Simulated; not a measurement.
Results of a calculation; reference values are marked as such.
Species: neutral hydrogen. Configuration: 1s1. Level of theory: scalar-relativistic Kohn-Sham, PBE, spin-polarised, spherical densities, finite nucleus; open shells are filled with parallel spins first; Gaussian nuclear charge, rms radius 0.8783 fm (a radial shooting solver on a logarithmic mesh with Libxc functionals).

X-ray form factor f0, the Fourier transform of the density (f0(0) = 1):

| sin(theta)/lambda (1/angstrom) | f0 (electrons) |
|---|---|
| 0.05 | 0.943 |
| 0.1 | 0.800 |
| 0.15 | 0.629 |
| 0.2 | 0.471 |
| 0.25 | 0.344 |
| 0.3 | 0.249 |
| 0.4 | 0.132 |
| 0.5 | 0.072 |
| 0.6 | 0.042 |
| 0.8 | 0.016 |
| 1 | 0.007 |
| 1.25 | 0.003 |
| 1.5 | 0.002 |
| 2 | 0.001 |

The calculation behind this took 0.05 s (wall time) on one thread (processor not recorded).
